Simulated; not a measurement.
Task: The mean radii <r> (bohr) of the occupied orbitals of an atom or ion are listed with their occupations. Calculated with a radial shooting solver on a logarithmic mesh with Libxc functionals: scalar-relativistic Kohn-Sham, PBE, spin-unpolarised, spherical densities, point nucleus.

| orbital | occ. | <r> |
|---|---|---|
| 1s | 2 | 0.01363 |
| 2s | 2 | 0.05710 |
| 2p | 6 | 0.05319 |
| 3s | 2 | 0.1443 |
| 3p | 6 | 0.1473 |
| 3d | 9 | 0.1328 |

Name the element and its charge.

Result: Z = 92, uranium, charge +65: U65+ in [Ar] 3d9. The 1s radius gives Z: for a bare nucleus <r> = (2 gamma + 1)/(2Z) with gamma = sqrt(1 - (Z/c)^2), 0.01349 bohr for Z = 92, and screening makes it slightly larger (0.01363 here). The occupations add up to 27, and the charge is Z minus that.

The run behind this needed 0.09 s (wall time) on one thread (processor not recorded).
